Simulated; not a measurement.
Results of a calculation; reference values are marked as such.
Species: Th0.5+. Configuration: [Rn] 7s2 6d(up 1.5, down 0) (fractional occupations, a model configuration). Code: a radial shooting solver on a logarithmic mesh with Libxc functionals. Model: scalar-relativistic Kohn-Sham, SCAN, spin-polarised, spherical densities, finite nucleus; meta-GGA in the generalised Kohn-Sham scheme; Fermi nuclear charge, rms radius 5.7848 fm.

Radial electron density D(r) = 4 pi r^2 rho(r):

r (bohr)  D(r) (e/bohr)  spin D(r)
0.001246          26.21   0.000213
0.001702          38.65   0.000306
0.002343          55.71   0.000424
0.003227          76.79   0.000545
0.004444          99.63   0.000621
0.00612           119.3   0.000564
0.008361          128.8   0.000267
0.01151           125.2  -0.000342
0.01586           115.1   -0.00106
0.02184           118.8   -0.00118
0.03007           148.1   0.000523
0.04108           174.9    0.00528
0.05657           160.5     0.0139
0.07791           138.6     0.0226
0.1073            162.4     0.0181
0.1478            151.8   0.000141
0.2019            102.9     0.0151
0.278             116.8     0.0446
0.3828            96.08    0.00762
0.5272            46.21     0.0351
0.726             35.01      0.108
0.9998            20.27     0.0348
1.366             10.46     0.0797
1.881             6.257      0.438
2.59              2.788      0.707
3.567             1.279      0.398
4.912            0.4804     0.0748
6.711           0.08004   -0.00126
9.242          0.003797  -0.000703

D(r) has 4 maxima, at r = 0.00898, 0.0438, 0.122, 0.304 bohr, and minima at 0.0179, 0.0773, 0.215 bohr, inside which lie 1.85, 10.88, 30.00 electrons.

Time and hardware: the calculation behind this took 0.7 s of wall time on one thread (processor not recorded).
